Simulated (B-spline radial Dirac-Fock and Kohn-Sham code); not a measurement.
**Binding energies of Sg⁶³⁺**

System: the Sg⁶³⁺ ion, 1s2 2s2 2p6 3s2 3p6 3d10 4s2 4p6 4d7 (predicted ground configuration); nuclear rms radius 5.9666 fm (A = 269).

Calculated with a radial finite-basis atomic code, using relaxed Dirac-Fock hole states (ΔSCF) with Breit and QED corrections and a finite nucleus. Correlation and solid-state effects are left out. Energies are counted from the vacuum level. Subshells whose hole state is unreliable or did not converge are left out.

All terms are in eV, carry their sign (relaxation lowers the binding energy) and add up to the binding energy; ⟨r⟩ is the mean radius of the orbital in the initial state.

```
  subshell  −ε (Koopmans)  relaxation    Breit  self-energy  vacuum polarisation  binding energy  ⟨r⟩ (bohr)
    K (1s)       169772.2      -81.31  -801.97      -627.20               197.73        168459.5       0.011
   L1 (2s)        36750.5      -33.57  -110.44      -114.60                35.94         36527.9       0.045
L2 (2p1/2)        35734.8      -40.50  -181.91       -20.17                 7.25         35499.4       0.035
L3 (2p3/2)        27752.3      -31.08   -85.25       -10.64                -0.94         27624.4       0.048
   M1 (3s)        12386.2       -9.60   -25.06       -27.35                 8.80         12333.0       0.116
M2 (3p1/2)        11924.2      -11.04   -40.43        -5.64                 2.00         11869.0       0.108
M3 (3p3/2)         9958.2       -8.12   -18.48        -3.22                -0.30          9928.1       0.129
M5 (3d5/2)         8908.5       -9.80   -11.69         0.51                -0.30          8887.2       0.116
   N1 (4s)         5669.7       -1.65    -8.20        -8.88                 2.87          5653.9       0.238
N2 (4p1/2)         5450.6       -1.86   -12.84        -1.80                 0.67          5434.7       0.233
N3 (4p3/2)         4801.9       -1.34    -5.70        -1.08                -0.10          4793.7       0.264
 N4,5 (4d)         4412.6       -1.48    -4.09         0.23                -0.10          4407.2       0.259
```

For the deepest level, K (1s), the Breit terms make up -0.476 % of the binding energy, QED -0.255 % and orbital relaxation -0.048 %.

Spin-orbit splittings: 2p 7875.0 eV, 3p 1941.0 eV, 4p 641.0 eV.

Going to the tabulated ground configuration of the next ion removes an electron from N4,5 (4d), computed at 4407.2 eV. NIST lists 4360 ± 19 eV as the ionisation energy of this species (theoretical), -47.19 eV from the computed value. Where a p, d or f shell is open in either ion the computed value averages over both j values and all terms, while the table refers to the lowest levels; that difference holds spin-orbit splitting (largest in heavy or highly charged ions), term energies where several electrons share open shells, and correlation, and it can reach 10 % or more.
